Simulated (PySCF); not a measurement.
Frontier levels across methods

Compound: CF3CH(OH)CH3, C3H5F3O.
Geometry (PBE0-D3(BJ)/def2-SVP, Å), atoms numbered from 1 in this order:
```xyz
12
C3H5F3O angstrom
C      1.3476   -0.0046   -0.4001
C     -0.1202    0.3419   -0.3111
O     -0.2518    1.5783    0.3236
C     -0.9045   -0.7169    0.4543
F     -0.9396   -1.8705   -0.2175
F     -2.1734   -0.3071    0.6247
F     -0.4001   -0.9598    1.6613
H      1.4935   -0.9811   -0.8814
H      1.8672    0.7646   -0.9867
H      1.7842   -0.0294    0.6082
H     -0.5655    0.3475   -1.3270
H     -1.1892    1.7989    0.3671
```

Basis pcSseg-1 throughout (PySCF), one geometry. Isolated species at its PBE0-D3(BJ)/def2-SVP geometry (one conformer only).

Task: How do the orbital energies, the gap and the dipole change with the method?

Result: 
```json
{"method": "BLYP", "kind": "GGA", "HOMO (eV)": "-6.73", "LUMO (eV)": "0.31", "gap (eV)": "7.04", "μ (D)": "1.44", "SCF cycles": "15"}
{"method": "PBE", "kind": "GGA", "HOMO (eV)": "-6.81", "LUMO (eV)": "0.35", "gap (eV)": "7.16", "μ (D)": "1.43", "SCF cycles": "14"}
{"method": "LDA", "kind": "LDA", "HOMO (eV)": "-6.99", "LUMO (eV)": "0.16", "gap (eV)": "7.14", "μ (D)": "1.50", "SCF cycles": "14"}
{"method": "KT3", "kind": "GGA", "HOMO (eV)": "-7.01", "LUMO (eV)": "0.18", "gap (eV)": "7.19", "μ (D)": "1.44", "SCF cycles": "14"}
{"method": "B97-2", "kind": "global hybrid", "HOMO (eV)": "-8.34", "LUMO (eV)": "1.26", "gap (eV)": "9.59", "μ (D)": "1.57", "SCF cycles": "13"}
{"method": "PBE0", "kind": "global hybrid", "HOMO (eV)": "-8.62", "LUMO (eV)": "1.26", "gap (eV)": "9.88", "μ (D)": "1.57", "SCF cycles": "12"}
{"method": "wB97X-D", "kind": "range-separated hybrid", "HOMO (eV)": "-10.61", "LUMO (eV)": "3.13", "gap (eV)": "13.74", "μ (D)": "1.62", "SCF cycles": "13"}
{"method": "HF", "kind": "Hartree–Fock", "HOMO (eV)": "-13.05", "LUMO (eV)": "4.23", "gap (eV)": "17.28", "μ (D)": "1.84", "SCF cycles": "10"}
```

The HOMO spans 6.32 eV, from BLYP down to HF, and the gap runs from 7.04 eV (BLYP) to 17.28 eV (HF). Over the methods BLYP (0 %), PBE (0 %), LDA (0 %), KT3 (0 %), B97-2 (21 %), PBE0 (25 %), HF (100 %), a straight line through the gap against the share of exact exchange rises by 1.02 eV for each 10 % (correlation coefficient 0.999). The dipole ranges from 1.43 D (PBE) to 1.84 D (HF). This basis has no diffuse functions.

The vertical ΔSCF ionisation energy at CAM-B3LYP/def2-SVPD is 11.46 eV; −ε(HOMO) comes closest to it with wB97X-D (10.61 eV).

Timing: 9 timed runs behind this (inputs of 12 atoms) needed 5.5 to 47 s of wall time each (median 16 s), on one thread (processor not recorded). Among them: HF/pcSseg-1 NMR shielding, 5.5 s; B97-2/pcSseg-1 NMR shielding, 12 s; LDA/pcSseg-1 NMR shielding, 15 s; BLYP/pcSseg-1 NMR shielding, 19 s; PBE/pcSseg-1 NMR shielding, 20 s; TDDFT CAM-B3LYP/def2-SVPD, 47 s. Each time covers all that its run computed.
